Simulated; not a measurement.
`CC[BH][AlH][CH3]`, charge 0, multiplicity 1.

(1) Give a relaxed structure at PBE0-D4/def2-TZVP (the Gaussian-basis code of the program). (Estimate.)

## Answers

(1) The program gave:
```xyz
15

C    -0.331    0.205   -2.090
C    -0.838    1.234   -1.056
B    -1.187    0.365    0.199
Al    0.083    0.022    1.875
C     1.527   -1.308    1.821
H    -1.103   -0.527   -2.337
H    -0.037    0.707   -3.015
H     0.542   -0.344   -1.726
H    -1.714    1.739   -1.475
H    -0.061    1.987   -0.899
H    -2.238   -0.227    0.122
H    -0.117    0.875    3.215
H     2.306   -0.985    1.121
H     2.002   -1.468    2.792
H     1.169   -2.275    1.453
```
This is one stationary point; other conformers may exist.

Wall time of a run on this molecule (15 atoms): PBE0-D4/def2-TZVP relaxation, 93 s. It ran on 4 threads of Arm Neoverse V1. The host was shared, and the program was a development build.
